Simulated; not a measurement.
Isoelectronic series with 12 electrons, each ion in its NIST ground configuration. Method: scalar-relativistic Kohn-Sham, r2SCAN, spin-polarised, spherical densities, finite nucleus; meta-GGA in the generalised Kohn-Sham scheme; Fermi nuclear charge, rms radius of each element as measured or else 0.836 A^(1/3) + 0.57 fm; computed with a radial shooting solver on a logarithmic mesh with Libxc functionals. Total energies (hartree) and mean radii <r> (bohr):

[
 {"ion": "Mg", "configuration": "[Ne] 3s2", "E (hartree)": "-200.37071", "3s": "3.177", "2p": "0.6872"},
 {"ion": "Cl5+", "configuration": "[Ne] 3s2", "E (hartree)": "-454.33777", "3s": "1.317", "2p": "0.4028"},
 {"ion": "Ti10+", "configuration": "[Ne] 3s2", "E (hartree)": "-815.96217", "3s": "0.8676", "2p": "0.2856"},
 {"ion": "Co15+", "configuration": "[Ne] 3s2", "E (hartree)": "-1286.44010", "3s": "0.6497", "2p": "0.2212"},
 {"ion": "Ge20+", "configuration": "[Ne] 3s2", "E (hartree)": "-1867.54098", "3s": "0.5193", "2p": "0.1803"},
 {"ion": "Rb25+", "configuration": "[Ne] 3s2", "E (hartree)": "-2561.52522", "3s": "0.4319", "2p": "0.1520"},
 {"ion": "Mo30+", "configuration": "[Ne] 3s2", "E (hartree)": "-3371.16490", "3s": "0.3691", "2p": "0.1312"},
 {"ion": "Ag35+", "configuration": "[Ne] 3s2", "E (hartree)": "-4299.80310", "3s": "0.3215", "2p": "0.1153"},
 {"ion": "Te40+", "configuration": "[Ne] 3s2", "E (hartree)": "-5351.41270", "3s": "0.2842", "2p": "0.1026"},
 {"ion": "La45+", "configuration": "[Ne] 3s2", "E (hartree)": "-6530.7125", "3s": "0.2541", "2p": "0.09235"},
 {"ion": "Sm50+", "configuration": "[Ne] 3s2", "E (hartree)": "-7843.2318", "3s": "0.2292", "2p": "0.08382"},
 {"ion": "Ho55+", "configuration": "[Ne] 3s2", "E (hartree)": "-9295.5696", "3s": "0.2081", "2p": "0.07661"},
 {"ion": "Hf60+", "configuration": "[Ne] 3s2", "E (hartree)": "-10895.4595", "3s": "0.1901", "2p": "0.07044"},
 {"ion": "Ir65+", "configuration": "[Ne] 3s2", "E (hartree)": "-12652.2180", "3s": "0.1745", "2p": "0.06509"},
 {"ion": "Pb70+", "configuration": "[Ne] 3s2", "E (hartree)": "-14576.8095", "3s": "0.1607", "2p": "0.06039"},
 {"ion": "Fr75+", "configuration": "[Ne] 3s2", "E (hartree)": "-16682.3198", "3s": "0.1484", "2p": "0.05624"},
 {"ion": "U80+", "configuration": "[Ne] 3s2", "E (hartree)": "-18985.0425", "3s": "0.1373", "2p": "0.05253"},
 {"ion": "Bk85+", "configuration": "[Ne] 3s2", "E (hartree)": "-21506.0906", "3s": "0.1273", "2p": "0.04920"},
 {"ion": "No90+", "configuration": "[Ne] 3s2", "E (hartree)": "-24268.8016", "3s": "0.1180", "2p": "0.04619"},
 {"ion": "Bh95+", "configuration": "[Ne] 3s2", "E (hartree)": "-27305.2403", "3s": "0.1095", "2p": "0.04344"}
]

Run times: 20 timed runs behind this took 0.08 to 0.11 s of wall time each (median 0.09 s), on one thread (processor not recorded).
